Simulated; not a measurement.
A set of 12 reactions (group exchange), with CCSD(T)/CBS values in kJ/mol:

```
                                                                               reaction     ΔE
    `[CH3][Mo](=[NH])(=[NH])[OH]` + `NCOC=O` → `[NH]=[Mo](=[NH])([NH2])[OH]` + `CCOC=O`  -77.7
                            `O=C(O)O[SiH3]` + `NC[SeH]` → `NC([SiH3])[SeH]` + `O=C(O)O`   93.2
                            `C=[CH][AlH][F]` + `N/C=C\F` → `N/C=[CH]/[AlH][F]` + `C=CF`  -30.5
                      `C#C[O][GeH2][SiH3]` + `F[SiH3]` → `F[SiH2][GeH2][SiH3]` + `C#CO`   23.0
`C[SiH2][SiH](F)[SiH3]` + `FC[SiH2][SiH3]` → `FC[SiH]([SiH3])[SiH3]` + `C[SiH2][SiH2]F`   -7.9
                                    `FC(F)=CCl` + `C[SiH3]` → `F/C(=C/Cl)C[SiH3]` + H–F  -56.9
                                               `CN[AsH]O` + CH₃NH₂ → `O[AsH2]` + `CNCN`   55.3
                    `OP[SiH2][SeH]` + `[SiH3][SiH3]` → `OP[SiH2][SiH3]` + `[SiH3][SeH]`    1.6
                                  `N[SiH2]C(F)[TeH]` + `C=S` → `N[SiH2]C=S` + `FC[TeH]`   -3.8
                   `CC1(I)BC1` + `[NH2][AlH][NH2]` → `[CH3][Al]([NH2])[NH2]` + `IC1BC1`  -28.6
                                          `FC[TeH]` + `C=CC=C` → `C=CC(=C)[TeH]` + `CF`   -9.7
                              `BB1BO1` + `[CH3][SnH2][F]` → `B[CH2][SnH2][F]` + `B1BO1`  -29.2
```

Program: an electronic-structure code. Geometries: PBE0-D4/def2-TZVP. ΔE: electronic, gas phase. CCSD(T)/CBS is the MP2 limit (def2-TZVPP, def2-QZVPP) plus CCSD(T) − MP2 in def2-TZVPP, frozen cores. This one scheme is used for every species. Double bonds are as drawn, so ΔE can hold a change between cis and trans. Functionals use def2-TZVPP. B3LYP here is the variant with VWN-RPA as its local correlation; programs differ in this. Elements past krypton have def2 core potentials. For As, Ge, I, Mo, Se, Sn, Te outer-core shells are correlated without core-valence functions, which leaves a few kJ/mol of doubt a bond. Scalar relativity is left out up to krypton. One conformer a species, not always the lowest. Close contacts that the SMILES don't draw, and that count in the energies: B···I 2.58 Å in `CC1(I)BC1`.

Q: Give the mean, mean absolute and largest difference (level minus CCSD(T)/CBS, kJ/mol) for: PBE0-D4, B3LYP-D4, ωB97X-V, ωB97M-V, B2PLYP, PBE, PBE0, B3LYP, MP2/def2-TZVPP, SCS-MP2/def2-TZVPP, CCSD(T)/def2-TZVPP, HF/def2-QZVPP, MP2/CBS(def2), CCSD/CBS(def2). (Estimate.)

A: the program gave:
```
             level  mean  mean absolute  largest
           PBE0-D4  -0.5            6.1     14.4
          B3LYP-D4   1.8            4.6     15.7
           ωB97X-V   2.0            4.4     19.3
           ωB97M-V   1.3            3.7     16.9
            B2PLYP   2.3            5.0     17.6
               PBE   1.4            9.2     26.3
              PBE0   0.5            7.5     22.0
             B3LYP   3.6            7.9     28.8
    MP2/def2-TZVPP  -0.8            4.5     11.1
SCS-MP2/def2-TZVPP   1.5            4.0     15.8
CCSD(T)/def2-TZVPP   0.9            1.9      7.2
     HF/def2-QZVPP   6.0           11.7     31.9
     MP2/CBS(def2)  -1.7            4.7    -10.8
    CCSD/CBS(def2)   0.6            1.9     -4.3
```

The largest T1 diagnostic in the set is 0.022, for `[CH3][Mo](=[NH])(=[NH])[OH]` (customary mark 0.02).

CCSD(T)/CBS is a level of theory with its own doubt, and the functionals carry their triple-zeta basis error, so these figures describe this set and don't rank the functionals.

Wall-clock times of runs on species here (2 to 14 atoms): PBE0-D4/def2-TZVPP single point (47 runs), 0.15 to 7 s each on 2 to 4 threads, plus one NVIDIA H100 GPU for 3 of the runs; B97M-V/def2-TZVPP single point (34 runs), 0.45 to 13 s each on 2 to 4 threads; wB97M-V/def2-TZVPP single point (47 runs), 0.55 to 22 s each on 2 to 4 threads, plus one NVIDIA H100 GPU for 3 of the runs; MP2/def2-QZVPP single point (39 runs), 3.6 to 34 s each on 2 to 4 threads, plus one NVIDIA H100 GPU for 4 of the runs; CCSD(T)/def2-QZVPP single point (7 runs), 0.75 s to 8.8 min each on 2 to 4 threads; PBE0-D4/def2-TZVP vibrational analysis (34 runs), 1.2 s to 4 min each on 2 to 4 threads. They ran on various AMD EPYC, Arm Neoverse and Intel Xeon processors (where recorded). Some hosts and some GPUs were shared, so the times are rough. The program was a development build.
